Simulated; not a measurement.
Results of a calculation; reference values are marked as such.
Ionisation of neutral hassium, [Rn] 5f14 6d6 7s2, to Hs+, [Rn] 5f14 6d5 7s2, under several functionals. Scalar-relativistic Kohn-Sham, spin-unpolarised, spherical densities, finite nucleus; a radial shooting solver on a logarithmic mesh with Libxc functionals.

| functional | E(Hs) (hartree) | Exc (hartree) | IE (eV) | -e(HOMO) (eV) | <r> HOMO (bohr) | IE error (eV) |
|---|---|---|---|---|---|---|
| TASK exchange with Perdew-Wang LDA correlation | -42528.6881 | -631.2250 | 9.609 | 5.157 | 2.052 | +2.009 |
| Wu-Cohen GGA | -42522.6610 | -633.8575 | 9.576 | 5.196 | 2.087 | +1.976 |
| r2SCAN | -42530.5141 | -636.0481 | 9.663 | 5.269 | 2.077 | +2.063 |
| BP86 | -42528.7485 | -639.8963 | 9.666 | 5.297 | 2.089 | +2.066 |
| LDA (Slater exchange, VWN5 correlation) | -42505.1410 | -616.6196 | 9.775 | 5.388 | 2.086 | +2.175 |
| XLYP | -42528.5343 | -639.6382 | 9.402 | 5.048 | 2.098 | +1.802 |

NIST Atomic Spectra Database: 7.6 eV (semi-empirical). Closest: XLYP. The Delta-SCF values span 0.37 eV, the total energies 25.37 hartree. The highest occupied level is 6d. Spin polarisation and multiplet splitting are left out, so open shells lie too high by an amount that depends on their filling. Spin-orbit splitting is averaged out at the scalar-relativistic level.

Beside tabulated values, note that spin-unpolarised runs miss the spin-polarisation part of the exchange energy of open shells, and scalar-relativistic runs lack spin-orbit coupling.

Run times: 12 timed runs behind this took 0.22 to 0.26 s of wall time each (median 0.25 s), on one thread (processor not recorded).
